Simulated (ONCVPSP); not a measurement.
Pseudopotential generation for manganese (Mn): ONCV, PBEsol, scalar-relativistic.

ONCVPSP 4.0.1 input, shortened (lines: element, Z, core and valence counts, functional; n l f; lmax; l rc ep ncon nbas qcut; lloc lpopt rc5 dvloc0; l nproj debl; icmod fcfact rcfact), PBEsol, scalar-relativistic:

```
  Mn 25.00    5    2  -116133      upf
    1    0    2.00
    2    0    2.00
    2    1    6.00
    3    0    2.00
    3    1    6.00
    3    2    5.00
    4    0    2.00
    2
    0    2.15    0.00    3    7    2.40
    1    1.75    0.05    4    9    5.20
    2    2.00    0.00    5    9    6.60
    4    5    1.60    0.00
    0    2    1.40
    1    2    1.80
    2    3    2.80
    0    0.00    0.00
```

**Question.** Is a potential produced?

**Answer.** No. ONCVPSP 4.0.1 stopped with "optimize: ERROR ps0norm > uunorm, code will stop": the continuity conditions at rc already need more norm inside rc than the all-electron wave has, so norm conservation cannot be met. It happened in the p channel.

The ONCVPSP run behind this lasted 1 s of wall time on one thread (processor not recorded).
